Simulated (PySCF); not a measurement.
Several orderings of computed values.

Each SMILES stands for a single optimised conformer of the isolated species, non-relativistic unless stated; the electronic structure was computed with PySCF and density fitting.

Dipoles, sizes and rotational constants follow the conformer. The torsions of the flexible species, by atom-mapped SMILES:
- `[CH3:1][CH2:2][CH2:3][CH2:4][CH:5]=[O:6]`: C1–C2–C3–C4 180°, C2–C3–C4–C5 180°, C3–C4–C5–O6 0°
- `[CH2:1]=[C:2]([CH3:3])[P:4]=[C:5]=[O:6]`: C1–C2–P4–C5 180°
- `[CH3:1]/[CH:2]=[CH:3]/[CH2:4][O:5][CH3:6]`: C2–C3–C4–O5 1°, C3–C4–O5–C6 180°
- `[CH2:1]=[CH:2][O:3][CH:4]([CH3:5])[CH3:6]`: C1–C2–O3–C4 0°, C2–O3–C4–C5 -158°
- `[CH2:1]=[CH:2][C:3]([CH3:4])([CH3:5])[OH:6]`: C1–C2–C3–C4 111°, H–O6–C3–C2 -61°
- `[CH2:1]=[CH:2][CH2:3][P:4]=[C:5]=[O:6]`: C1–C2–C3–P4 -103°, C2–C3–P4–C5 -60°
- `[CH3:1][C:2](=[O:3])[CH:4]([CH3:5])[CH3:6]`: C1–C2–C4–C5 149°
- `[CH3:1][CH2:2][O:3][CH:4]1[CH2:5][CH2:6]1`: C1–C2–O3–C4 -70°, C2–O3–C4–C5 166°
- `[O:1]=[CH:2][O:3][C:4]1=[CH:5][CH:6]=[CH:7][CH2:8]1`: O1–C2–O3–C4 0°, C2–O3–C4–C5 180°
- `[CH2:1]=[C:2]=[C:3]=[C:4]([CH3:5])[C:6](=[O:7])[OH:8]`: C3–C4–C6–O7 180°, H–O8–C6–C4 180°

(1) Rank by lowest singlet excitation, highest first (TDDFT CAM-B3LYP/def2-SVPD at GFN2-xTB geometries).
A. `C/C=C/COC`
B. `C=COC(C)C`
C. `C=C(C)P=C=O`
D. `C(CC=O)CC`

(2) Give the two extremes of that set as wavelengths.

(3) Rank by HOMO–LUMO gap, lowest first (CAM-B3LYP/def2-SVPD at GFN2-xTB geometries).
A. `CC(=O)C(C)C`
B. `C=C(C)P=C=O`
C. `C=CCP=C=O`
D. `O=COC1=CC=CC1`
E. `C=CC(C)(C)O`
F. `C/C=C/COC`
G. `CCOC1CC1`

(4) By how much do the two ends of that ranking differ?

(5) Rank by electronic spatial extent ⟨r²⟩ about the centre of nuclear charge, highest first (CAM-B3LYP/def2-SVPD at GFN2-xTB geometries).
A. `C=C=C=C(C)C(=O)O`
B. `CCOC1CC1`
C. `C=C(C)P=C=O`
D. `C=CCP=C=O`
E. `C1CCOCC1`
F. `C/C=C/COC`

(6) Give the two extremes of that set in Å².

(7) Rank by static isotropic polarisability, lowest first (CAM-B3LYP/def2-SVPD at GFN2-xTB geometries).
A. `C=CC(C)(C)O`
B. `O=COC1=CC=CC1`
C. `C(=C\C)/COC`
D. `C(=PC(=C)C)=O`
E. `CCOC1CC1`
F. `C=C=C=C(C)C(=O)O`

(8) Rank by lowest triplet excitation (Tamm–Dancoff), lowest first (TDA CAM-B3LYP/def2-SVPD at GFN2-xTB geometries).
A. `CCOC1CC1`
B. `CC(P=C=O)=C`
C. `O=COC1=CC=CC1`
D. `C/C=C/COC`
E. `CC(=O)C(C)C`
F. `C=C=C=C(C)C(=O)O`
G. `C1CCOCC1`

(9) Give the two extremes of that set in kJ/mol.

(10) Rank by dipole moment, highest first (CAM-B3LYP/def2-SVPD at GFN2-xTB geometries).
A. `C(OC)/C=C/C`
B. `C=C(C)P=C=O`
C. `CCCCC=O`
D. `C=CCP=C=O`

(11) Give the two extremes of that set in atomic units.

Answers

(1) A (6.82 eV), B (6.57 eV), D (4.39 eV), C (2.61 eV).

(2) `C=C(C)P=C=O`: 475 nm; `C/C=C/COC`: 182 nm.

(3) B (6.79 eV), C (6.98 eV), D (7.72 eV), A (9.43 eV), F (9.69 eV), G (9.94 eV), E (10.12 eV).

(4) By 3.33 eV, between `C=CC(C)(C)O` and `C=C(C)P=C=O`.

(5) A (1155 bohr²), F (889 bohr²), D (801 bohr²), C (746 bohr²), B (674 bohr²), E (541 bohr²).

(6) `C1CCOCC1`: 152 Å²; `C=C=C=C(C)C(=O)O`: 323 Å².

(7) E (63.4 au), A (66.5 au), C (68.4 au), B (74.8 au), D (78.0 au), F (94.5 au).

(8) B (2.28 eV), F (2.43 eV), C (2.96 eV), E (3.94 eV), D (4.48 eV), A (6.90 eV), G (7.04 eV).

(9) `C=C(C)P=C=O`: 220 kJ/mol; `C1CCOCC1`: 680 kJ/mol.

(10) C (2.85 D), D (1.88 D), B (1.73 D), A (1.10 D).

(11) `C/C=C/COC`: 0.43 au; `CCCCC=O`: 1.12 au.

Timing: 11 timed runs behind this (TDDFT CAM-B3LYP/def2-SVPD; inputs of 11 to 16 atoms) took 25 to 75 s of wall time each (median 41 s), on one thread of various Arm Neoverse processors (where recorded). Some hosts were shared with other jobs, which can slow a run.
